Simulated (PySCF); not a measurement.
Levels of Pa⁷⁸⁺ from EOM-EA-GCCSD

Reference: closed-shell Pa⁷⁹⁺, [Ne] 3s2; one electron is added. Calculated with PySCF 2.14, two-component X2C-1e with screened spin-orbit coupling, an uncontracted even-tempered set (17 s from 11 bohr⁻², ratio 2.6; 14 p from 15 bohr⁻², ratio 2.6; 6 d from 15 bohr⁻², ratio 2.8; 4 f from 200 bohr⁻², ratio 2.8); frozen 1s2; the 44 highest virtual spinors dropped; of the others 56 kept and the rest restored at second order. No Breit or QED terms. Binding energies in eV.

| level | Koopmans | second order | EOM-CCSD |
| --- | --- | --- | --- |
| 3p1/2 | 11296.1 | 11297.3 | 11296.4 |
| 3p3/2 | 10285.9 | 10288.6 | 10288.8 |
| 3d3/2 | 9992.7 | 10006.5 | 9974.7 |
| 3d5/2 | 9780.2 | near a pole | 9780.1 |

In EOM-CCSD the overlap with the one-orbital guess is low for 3d3/2 (weight 0.69). That can mean mixing with two-particle, one-hole states, where second order and EOM-CCSD lose accuracy, or only a rotation among the degenerate components of the shell; the terms of those configurations are not listed.

For comparison, the ionisation energy of Pa⁷⁸⁺ is 11290 ± 120 eV (theoretical estimate listed by NIST; NIST Atomic Spectra Database, ionization energies).

Only part of the computed levels is shown.
